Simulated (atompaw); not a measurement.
## niobium: PAW (atompaw) pseudisation with PBE, scalar-relativistic reference atom.

Nb, PAW, made with atompaw 4.2.0.5 (PBE, scalar-relativistic). Core [Ar] 3d10, reference 4s2 4p6 4d3 5s2 5p0. Waves: 4s (bound): rc 1.60 bohr; 5s (bound): rc 2.25 bohr; 4p (bound): rc 2.25 bohr; 5p (bound, empty): rc 2.55 bohr; 4d (bound): rc 2.55 bohr; 4d channel at 0.7 Ry: rc 2.55 bohr. Local part: ultrasoft scheme with l = 3 at 0 Ry, radius 2.40 bohr. Core correction: smooth core density matched at 2.35 bohr. Augmentation charge: besselshape compensation charge, radius 2.40 bohr; PAW radius 2.55 bohr; waves and projectors: custom polynom2 7 10 vanderbiltortho.

All-electron outer shells of the reference configuration (PBE, scalar-relativistic, ld1.x):

| shell | level (eV) | outermost node (bohr) | outermost maximum (bohr) |
| --- | --- | --- | --- |
| 3p | -349.45 | 0.17 | 0.39 |
| 3d | -198.92 | – | 0.33 |
| 4s | -60.83 | 0.53 | 1.04 |
| 4p | -36.82 | 0.54 | 1.12 |
| 5s | -4.68 | 1.40 | 3.00 |
| 4d | -4.64 | 0.55 | 1.45 |
| 5p | -1.46 | 1.61 | 3.95 |

(1) Estimate the cutoffs (Ry, on a coarse ladder) from which the occupation-weighted sum of valence levels, in a spherical-Bessel basis at the reference potential, stays within 10 and 1 mRy of its value at 400 Ry.

(2) What does a ghost test show?

(3) Is the overlap operator S = 1 + Σ q|β⟩⟨β| positive definite (Bessel basis up to 400 Ry)?

## Answers

(1) 30 Ry and 60 Ry.

(2) No extra level below or beside the all-electron valence levels (s, p, d, f tested). The logarithmic derivative shows an extra or strongly shifted pseudo pole above the reference energy (s near 0.24 Ry, p near 0.65 Ry).

(3) Yes: its lowest eigenvalue is 0.19 (s channel).

The atompaw run behind this took 3.6 s on one thread (processor not recorded).
